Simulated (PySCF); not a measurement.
Start geometry of `CC(=O)O[SiH2]N[SiH3]` from GFN2-xTB (Å):
```
atom  x, y, z in Å
C1     3.2809   -0.2965   -0.0210
C2     2.0730    0.4577    0.5476
O3     2.1165    1.2525    1.4427
O4     0.9739    0.1428   -0.0446
Si5   -0.4936    0.8126    0.4616
N6    -1.5957   -0.0052   -0.5525
Si7   -3.3036    0.1608   -0.5441
H8     3.3157   -0.1015   -1.1045
H9     3.1328   -1.3318    0.1697
H10    4.1740    0.0719    0.4536
H11   -0.7316    0.4835    1.8799
H12   -0.4421    2.2569    0.2271
H13   -1.2154   -0.5657   -1.2865
H14   -3.8167   -0.7785   -1.5428
H15   -3.6837    1.5300   -0.8787
H16   -3.8035   -0.1421    0.8033
```

**Question.** What comes out of this run: PBE0-D3(BJ)/def2-SVP geometry optimisation, gas phase in PySCF 2.14.0?

**Answer.** 
```
atom  x, y, z in Å
C1     2.0596   -0.2580    0.3607
C2     1.0387    0.7399    0.8145
O3     1.2129    1.5776    1.6666
O4    -0.1292    0.6240    0.1746
Si5   -1.3717    1.7251    0.6480
N6    -2.7679    1.3653   -0.2973
Si7   -3.9703    0.1327   -0.0087
H8     2.2405   -0.1354   -0.7173
H9     1.6700   -1.2761    0.5075
H10    2.9916   -0.1228    0.9200
H11   -1.6854    1.4779    2.0757
H12   -0.9153    3.0998    0.3257
H13   -2.8003    1.8105   -1.2113
H14   -3.8201   -1.0503   -0.9132
H15   -5.3471    0.6797   -0.2097
H16   -3.8008   -0.3115    1.4052
```

The energy falls by 33.9 kJ/mol over 27 energy and gradient evaluations, the largest force component goes from 0.0495 to 2.9e-04 Eh/bohr, and the atoms move by 0.897 Å rms after alignment. The bond that changes most is C2–O4 (carbonyl carbon to oxygen singly bound to a carbonyl carbon), which lengthens by 0.049 Å. Bonds longer at the end by more than 0.005 Å: 13 of 15; shorter: 1. Among the angles that change most is N6–Si7–H14, from 106.5° to 112.9°. Among the dihedrals that turn most is H11–Si5–N6–Si7, from 62° to -34°. Rotational constants go from 6538, 693.4, 639.1 to 4413, 764.0, 693.8 MHz. The orientation of the end geometry is arbitrary; only internal coordinates are fixed.

The run used 151 basis functions and 189 SCF cycles in all.

Not checked by PBE0-D3(BJ)/def2-SVP frequencies. One conformer, not necessarily the lowest.

Timing: the PBE0-D3(BJ)/def2-SVP geometry optimisation behind this (16 atoms in its input) took 9.6 min of wall time on one thread of Intel Xeon at 2.5 GHz, with a peak memory of 0.6 GiB. The host was shared with other jobs.
